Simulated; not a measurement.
Reactions of CH7BrO2Si2 (`CO[SiH](Br)O[SiH3]`).

Computed with an electronic-structure code on PBE0-D4/def2-TZVP structures; ΔE is electronic, products minus reactants. CCSD(T)/CBS adds triple-zeta CCSD(T) − MP2 to the extrapolated MP2 energy (def2 sets, frozen cores). This one scheme is used for every species. DFT in def2-TZVPP. For Br outer-core shells are correlated without core-valence functions, which leaves a few kJ/mol of doubt a bond. Scalar relativity is left out up to krypton. One conformer a species, not always the lowest.

| reaction | PBE0-D4 (kJ/mol) | ωB97X-V (kJ/mol) |
| --- | --- | --- |
| `CO[SiH](Br)O[SiH3]` + H–F → `CO[SiH](F)O[SiH3]` + HBr | -46 | -57 |
| `CO[SiH](Br)O[SiH3]` → `CO[Si]Br` + silanol | 256 | 268 |
| `CO[SiH](Br)O[SiH3]` + NH₃ → `CO[SiH](N)O[SiH3]` + HBr | 40 | 36 |
| `CO[SiH](Br)O[SiH3]` + `C=C[Si](O)(O)O` → `C=C[Si](O)(O)O[SiH3]` + `CO[SiH](O)Br` | 0 | 0 |
| `CO[SiH](Br)O[SiH3]` + HCl → `CO[SiH](Cl)O[SiH3]` + HBr | -5 | -7 |

**Question.** Give the CCSD(T)/CBS values in the same order. (An estimate is asked.)

**Answer.** The calculation gave: -51, 262, 40, 1, -4 kJ/mol.

Largest T1 diagnostic: 0.012, for `CO[Si]Br`.

Wall times of runs on species here: PBE0-D4/def2-TZVP relaxation (13 runs), 0.65 s to 3 min each. They ran on 2 to 4 threads of AMD EPYC 7R13 or Arm Neoverse V1 (where recorded), plus one NVIDIA H100 GPU for 6 of the runs. Some shared hosts and GPUs; development build.
